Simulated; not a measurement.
Basis-set extrapolation for `FC1=CCC(F)C1` (PBE0-D4/def2-TZVP geometry, frozen core). Multiplicity 1, RHF reference.

|  | def2-TZVPP | def2-QZVPP |
| --- | --- | --- |
| HF | -391.845739 | -391.862646 |
| MP2 correlation | -1.304381 | -1.404583 |
| CCSD(T) correlation | -1.392630 | not run |

Energies in hartree. Use E(X) = E(∞) + A·exp(−7.88·√X) for Hartree–Fock and E(X) = E(∞) + B·X^(−2.97) for correlation, with X = 3 and 4, and add CCSD(T) minus MP2 of the smaller set to the MP2 limit.

Task: What is the CCSD(T) energy at the basis-set limit?

Result: HF limit: -391.862646 + (-0.016907) × 0.13774 = -391.86497. MP2 limit: -1.404583 + (-0.100202) × 0.74074 = -1.47881. Higher-order term: -1.392630 − (-1.304381) = -0.08825. Total: -393.43203 hartree, 5.27 eV below CCSD(T)/def2-TZVPP.

Wall times of runs on this molecule (13 atoms): PBE0-D4/def2-TZVPP single point, 3.8 s; CCSD(T)/def2-TZVPP single point, 19 min. They ran on 4 threads of Arm Neoverse V2. The hosts were shared with other jobs. The program was a development build.
